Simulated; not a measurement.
Species: K4+. Configuration: [Ne] 3s2 3p3. All-electron calculation, Dirac Kohn-Sham, AM05, spin-unpolarised, spherical densities, point nucleus; open shells fill j = l - 1/2 first. Program: a radial shooting solver on a logarithmic mesh with Libxc functionals.

Normalised radial functions P(r) = r R(r) (large component), r in bohr:

```
   r/bohr * 2p3/2, o 3s1/2, + 3p3/2 (the largest magnitude, 1.63, reaches the edge; | marks zero, & curves that meet)
 0.002982                             &o
 0.003791                             &o
 0.004819                             &o
 0.006078                             & o
 0.007726                             & o
 0.009822                             & o
  0.01249                             &  o
  0.01587                             +* o
  0.02002                             +*  o
  0.02545                             |+* o
  0.03235                             |+ * o
  0.04113                             | + *o
  0.05228                             | +  o*
  0.06593                             |  +o   *
  0.08382                             | o +       *
   0.1066                             o     +         *
   0.1355                          o  |      +            *
   0.1722                       o     |       +               *
   0.2172                     o       |       +                 *
   0.2761                    o        |      +                   *
   0.3509                      o      |    +                   *
   0.4461                           o +                    *
   0.5672                       +     |    o         *
    0.721                  +          |        *  o
   0.9093              +              |   *           o
    1.156             +               |*               o
    1.469                +            *            o
    1.868                    +        *       o
    2.375                         +   *  o
    2.995                           + *o
    3.807                             &
     4.84                             &
```

2p3/2: eigenvalue -342.38 eV, 0 radial nodes, <r> = 0.350 bohr, 90 % of the charge inside 0.579 bohr. 3s1/2: eigenvalue -89.289 eV, 2 radial nodes at r = 0.107, 0.478 bohr, <r> = 1.17 bohr, 90 % of the charge inside 1.73 bohr. 3p3/2: eigenvalue -71.205 eV, 1 radial node at r = 0.447 bohr, <r> = 1.24 bohr, 90 % of the charge inside 1.87 bohr.

The calculation behind this needed 0.07 s (wall time) on one thread (processor not recorded).
